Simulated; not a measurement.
Reactions of `[SiH3]C1=CS1`.

Isolated molecules relaxed with PBE0-D4/def2-TZVP; ΔE leaves out vibrations. CCSD(T)/CBS is the MP2 limit (def2-TZVPP, def2-QZVPP) plus CCSD(T) − MP2 in def2-TZVPP, frozen cores. This one scheme is used for every species, atoms too. Functionals use def2-TZVPP. B3LYP here is the variant with VWN-RPA as its local correlation; programs differ in this. No spin–orbit coupling; open shells (•) take unrestricted orbitals. Spin–orbit coupling would lower the free atoms: a little for C, S, Si. Bonds to Ge are less sure, by a few kJ/mol each and by 10 to 20 or more in all where they break to atoms, as the def2 sets lack core-valence functions. Scalar relativity is left out up to krypton. One conformer a species, not always the lowest.

```json
{"reaction": "`[SiH3]C1=CS1` → `C#C[SiH2]S`", "PBE-D4 (kJ/mol)": "-144", "B3LYP-D4 (kJ/mol)": "-164", "PBE0-D4 (kJ/mol)": "-152", "r2SCAN-D4 (kJ/mol)": "-159", "CCSD(T)/CBS(def2) (kJ/mol)": "-169"}
{"reaction": "`[SiH3]C1=CS1` → `S[SiH]1C=C1`", "PBE-D4 (kJ/mol)": "-141", "B3LYP-D4 (kJ/mol)": "-138", "PBE0-D4 (kJ/mol)": "-152", "r2SCAN-D4 (kJ/mol)": "-151", "CCSD(T)/CBS(def2) (kJ/mol)": "-143"}
{"reaction": "`[SiH3]C1=CS1` + `[CH3][Ge]([NH2])([NH2])[NH2]` → `N[SiH2]C1=CS1` + `[CH3][GeH]([NH2])[NH2]`", "PBE-D4 (kJ/mol)": "-32", "B3LYP-D4 (kJ/mol)": "-33", "PBE0-D4 (kJ/mol)": "-33", "r2SCAN-D4 (kJ/mol)": "-34", "CCSD(T)/CBS(def2) (kJ/mol)": "-31"}
{"reaction": "`[SiH3]C1=CS1` → 2 C• + 4 H• + S• + Si•", "PBE-D4 (kJ/mol)": "2856", "B3LYP-D4 (kJ/mol)": "2779", "PBE0-D4 (kJ/mol)": "2797", "r2SCAN-D4 (kJ/mol)": "2797", "CCSD(T)/CBS(def2) (kJ/mol)": "2783"}
{"reaction": "`[SiH3]C1=CS1` + silanol → `[SiH3]OC1=CS1` + SiH₄", "PBE-D4 (kJ/mol)": "81", "B3LYP-D4 (kJ/mol)": "85", "PBE0-D4 (kJ/mol)": "85", "r2SCAN-D4 (kJ/mol)": "88", "CCSD(T)/CBS(def2) (kJ/mol)": "101"}
{"reaction": "`[SiH3]C1=CS1` → `[SiH3]C#CS`", "PBE-D4 (kJ/mol)": "-66", "B3LYP-D4 (kJ/mol)": "-80", "PBE0-D4 (kJ/mol)": "-68", "r2SCAN-D4 (kJ/mol)": "-75", "CCSD(T)/CBS(def2) (kJ/mol)": "-75"}
{"reaction": "`[SiH3]C1=CS1` + ethane → `CCC1=CS1` + SiH₄", "PBE-D4 (kJ/mol)": "38", "B3LYP-D4 (kJ/mol)": "41", "PBE0-D4 (kJ/mol)": "37", "r2SCAN-D4 (kJ/mol)": "42", "CCSD(T)/CBS(def2) (kJ/mol)": "42"}
{"reaction": "`[SiH3]C1=CS1` → `C=C1[SiH2]S1`", "PBE-D4 (kJ/mol)": "-168", "B3LYP-D4 (kJ/mol)": "-159", "PBE0-D4 (kJ/mol)": "-170", "r2SCAN-D4 (kJ/mol)": "-172", "CCSD(T)/CBS(def2) (kJ/mol)": "-156"}
{"reaction": "`[SiH3]C1=CS1` + `CO[CH2][AlH][OH]` → `CO[CH2][AlH][SiH3]` + `OC1=CS1`", "PBE-D4 (kJ/mol)": "205", "B3LYP-D4 (kJ/mol)": "236", "PBE0-D4 (kJ/mol)": "212", "r2SCAN-D4 (kJ/mol)": "230", "CCSD(T)/CBS(def2) (kJ/mol)": "248"}
{"reaction": "`[SiH3]C1=CS1` → `C#CS[SiH3]`", "PBE-D4 (kJ/mol)": "-84", "B3LYP-D4 (kJ/mol)": "-96", "PBE0-D4 (kJ/mol)": "-87", "r2SCAN-D4 (kJ/mol)": "-91", "CCSD(T)/CBS(def2) (kJ/mol)": "-93"}
```

Largest T1 diagnostic: 0.014, for `C=C1[SiH2]S1`.

Wall-clock times of runs on species here (5 to 14 atoms): PBE-D4/def2-TZVPP single point (17 runs), 0.6 to 8 s each on 2 to 4 threads, plus one NVIDIA H100 GPU for one of the runs; r2SCAN-D4/def2-TZVPP single point (17 runs), 1.1 to 8.5 s each on 2 to 4 threads, plus one NVIDIA H100 GPU for one of the runs; B3LYP-D4/def2-TZVPP single point (17 runs), 0.65 to 9 s each on 2 to 4 threads, plus one NVIDIA H100 GPU for one of the runs; PBE0-D4/def2-TZVP relaxation (17 runs), 2 s to 1.7 min each on 2 to 4 threads, plus one NVIDIA H100 GPU for one of the runs; CCSD(T)/def2-TZVPP single point (17 runs), 1 s to 18 min each on 2 to 4 threads, plus one NVIDIA H100 GPU for one of the runs; CCSD(T)/def2-QZVPP single point (2 runs), 12 s to 4.8 min each on 2 threads. They ran on various AMD EPYC, Arm Neoverse and Intel Xeon processors (where recorded). Some hosts and some GPUs were shared, and the program was a development build.
